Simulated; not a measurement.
The numbers below are computed, except where a source is named.
All-electron atom: the radium ion Ra4+ in [Xe] 4f14 5d10 6s1.5 6p4 6d0.5 (fractional occupations, a model configuration).

Code: a radial shooting solver on a logarithmic mesh with Libxc functionals. Model: Dirac Kohn-Sham, PBE, spin-unpolarised, spherical densities, finite nucleus; open shells fill j = l - 1/2 first; Fermi nuclear charge, rms radius 5.7211 fm.

Energy parts (eV):
| part | energy |
|---|---|
| total | -681228.10 |
| kinetic | 815129.84 |
| electron-nucleus | -1738199.46 |
| Hartree | 253821.75 |
| exchange-correlation | -11980.23 |

Orbitals (lengths in bohr, moments of r in powers of bohr):
| orbital | occ. | eigenvalue (eV) | <r> | <r^2> |
|---|---|---|---|---|
| 1s1/2 | 2 | -103939.9 | 0.01457 | 0.0002965 |
| 2s1/2 | 2 | -19116.02 | 0.06046 | 0.004399 |
| 2p1/2 | 2 | -18421.21 | 0.04921 | 0.003056 |
| 2p3/2 | 4 | -15346.21 | 0.05890 | 0.004227 |
| 3s1/2 | 2 | -4770.565 | 0.1572 | 0.02844 |
| 3p1/2 | 2 | -4452.017 | 0.1480 | 0.02565 |
| 3p3/2 | 4 | -3752.083 | 0.1655 | 0.03185 |
| 3d3/2 | 4 | -3234.201 | 0.1431 | 0.02404 |
| 3d5/2 | 6 | -3089.031 | 0.1484 | 0.02571 |
| 4s1/2 | 2 | -1199.720 | 0.3438 | 0.1335 |
| 4p1/2 | 2 | -1057.636 | 0.3429 | 0.1340 |
| 4p3/2 | 4 | -879.4403 | 0.3785 | 0.1628 |
| 4d3/2 | 4 | -649.3890 | 0.3778 | 0.1646 |
| 4d5/2 | 6 | -616.2778 | 0.3888 | 0.1741 |
| 4f5/2 | 6 | -315.1825 | 0.3849 | 0.1748 |
| 4f7/2 | 8 | -306.9481 | 0.3905 | 0.1798 |
| 5s1/2 | 2 | -280.0561 | 0.7322 | 0.5995 |
| 5p1/2 | 2 | -227.1105 | 0.7674 | 0.6616 |
| 5p3/2 | 4 | -187.9435 | 0.8479 | 0.8073 |
| 5d3/2 | 4 | -110.7229 | 0.9731 | 1.077 |
| 5d5/2 | 6 | -105.1075 | 1.003 | 1.144 |
| 6s1/2 | 1.5 | -70.8281 | 1.619 | 2.918 |
| 6p1/2 | 2 | -55.7700 | 1.796 | 3.599 |
| 6p3/2 | 2 | -48.9410 | 1.982 | 4.377 |
| 5f5/2 | 0 | -30.9968 | 1.678 | 3.357 |
| 5f7/2 | 0 | -30.5200 | 1.707 | 3.472 |
| 6d3/2 | 0.5 | -30.2720 | 2.570 | 7.395 |
| 6d5/2 | 0 | -29.5053 | 2.633 | 7.763 |
| 7s1/2 | 0 | -27.8927 | 3.322 | 12.22 |

The highest occupied level is 6d3/2 at -30.272 eV. The configuration is held as typed, so some empty levels lie below it. Summed over all electrons, <r^2> = 46.84 bohr^2, which gives a Langevin (diamagnetic) susceptibility term of -37.1 x 10^-6 cm^3/mol. The electron density at the nucleus is 4.434e+06 e/bohr^3. The density falls to 0.001 e/bohr^3 at r = 3.70 bohr.

Run on one thread of a shared host, so times are rough (Arm Neoverse V2): 0.18 s of CPU time, 0.18 s wall, 15 iterations on 2266 mesh points.
